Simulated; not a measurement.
Input for the program:
Input:
```yaml
crystal:
  periodic: [false, false, false]
  atoms:
    - {symbol: C, position_ang: [0.05294100, -0.72357840, -0.77568242]}
    - {symbol: S, position_ang: [-0.04899591, -0.07457410, 0.80861060]}
    - {symbol: C, position_ang: [-0.03531601, 0.72953333, -0.83481913]}
    - {symbol: H, position_ang: [0.83595114, -1.37166937, -1.11628781]}
    - {symbol: H, position_ang: [0.82720979, 1.35163118, -1.06004096]}
    - {symbol: H, position_ang: [-0.98497645, 1.17749431, -1.09843144]}
basis:
  gaussian:
    orbitals: 6-31G
    fitting: {mean_field: cc-pVTZ-JKFIT, correlation: cc-pVTZ-RIFIT}
magnetization: {spin_polarized: true, initial_magnetization: 1}
correlation: {method: ccsd_t}
```

**Question.** What does this run give for the T1 diagnostic, coupled-cluster correlation energy (without the perturbative part), MP2 correlation energy, number of basis functions, total energy, SCF-reference <S^2>?

**Answer.** 
```yaml
T1 diagnostic: 0.022
coupled-cluster correlation energy (without the perturbative part): -0.2441 Eh
MP2 correlation energy: -0.2145 Eh
number_of_basis_functions: 37
total_energy: -950.152755 Ry
SCF-reference <S^2>: 0.766
```
